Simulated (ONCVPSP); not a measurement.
## Am, ONCV: configuration errors across variants

```json
{
 "Element": "Am (Z = 95)",
 "Generator": "ONCVPSP 4.0.1",
 "Type": "optimised norm-conserving Vanderbilt (ONCV)",
 "Functional": "PBE",
 "Relativity": "fully relativistic",
 "Frozen core": "[Xe] 4f14 5d10",
 "Valence charge": "17",
 "Reference configuration": "5f7 6s2 6p6 7s2",
 "Partial waves": "6s+7s: rc 2.55 bohr, ncon 3, nbas 7, qcut 3.8 1/bohr, 2 projectors; 6p: rc 2.75 bohr, ncon 4, nbas 7, qcut 5.7 1/bohr, 2 projectors, debl 2.2 Ha; d scattering state at 0.42 Ha: rc 2.70 bohr, ncon 4, nbas 7, qcut 3.9 1/bohr, 2 projectors, debl 1.7 Ha; 5f: rc 1.65 bohr, ncon 5, nbas 9, qcut 9.5 1/bohr, 1 projector",
 "Local potential": "polynomial inside 1.30 bohr (lpopt 3, dvloc0 2 Ha)",
 "Core correction": "Teter function, fcfact 5, rcfact 1.55"
}
```

Open shells are filled in proportion to 2j + 1.

In the d channel the program set the typed energies aside and used 0.050, 1.750 Ha (j = l + 1/2; the other j can differ).

All-electron excitation energies from the reference (eV): (1) 5f7 6s2 6p6 7s1 6.415; (2) 5f7 6s2 6p6 7s0 18.301; (3) 5f6 6s2 6p6 6d1 7s2 2.442.

2 further variants failed, have other tests or too few solved ones, and are left out.

Errors AE − PS in meV (a dash: test not solved or not reliable):

```
      change   (1)   (2)   (3)  bound ghosts  GHOST(+) flags above zero
        base  +1.9  -1.1   +13          none                    s, p3/2
 f: qcut 7.9  +1.9  -1.1   +23          none                    s, p3/2
 f: qcut 9.1  +1.9  -1.2   +15          none                    s, p3/2
 f: qcut 9.8  +1.9  -1.1   +12          none                    s, p3/2
f: qcut 12.1  +1.9  -1.0  +6.2          none                    s, p3/2
f: qcut 13.3  +1.9  -1.2  +5.5          none                    s, p3/2
f: qcut 14.5  +1.9  -1.1  +4.2          none                    s, p3/2
```

(1) Give the same row for: f: qcut 10.9.

Answers

(1) +1.9, -1.1, +8.4; bound ghosts: none; GHOST(+) flags above zero: s, p3/2.

Run times: 8 timed runs behind this needed 11 to 12 s of wall time each (median 12 s), on one thread (processor not recorded).
